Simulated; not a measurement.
Wavefunction ladder for `[CH3][Sc]([Cl])[Cl]`

Cartesian coordinates in Å:
```
C -0.5022 0.7876 0.4378
Sc 0.5197 -0.8539 -0.4784
Cl 0.3446 -2.8717 0.5953
Cl 1.6754 -0.3594 -2.3951
H -0.8872 1.4928 -0.3084
H -1.3370 0.4550 1.0653
H 0.1867 1.3494 1.0834
```

Total charge 0; spin multiplicity 1. Correlated methods include outer-core shells of Sc, which these sets cover unevenly. Scalar relativity is left out up to krypton. The geometry is a stationary point of PBE0-D4/def2-TZVP. Frozen core, restricted reference.

| basis | HF (Eh) | MP2 corr. |
| --- | --- | --- |
| def2-SVP | -1718.14015 | -0.61949 |
| def2-TZVPP | -1718.60188 | -0.84710 |
| def2-QZVPP | -1718.64289 | -0.94101 |

Task: Estimate the CCSD correlation energy and the (T) correction in each basis where they were run (hartree).

Result: 
| basis | CCSD corr. | (T) |
| --- | --- | --- |
| def2-SVP | -0.67065 | -0.01762 |
| def2-TZVPP | -0.90455 | -0.03732 |

Wall-clock times of runs on this molecule (7 atoms): PBE0-D4/def2-SVP single point, 1.3 s; PBE0-D4/def2-QZVPP single point, 7 s; MP2/def2-QZVPP single point, 11 s; PBE0-D4/def2-TZVP vibrational analysis, 83 s. They ran on 4 threads of Arm Neoverse V2. The hosts were shared, and the program was a development build.
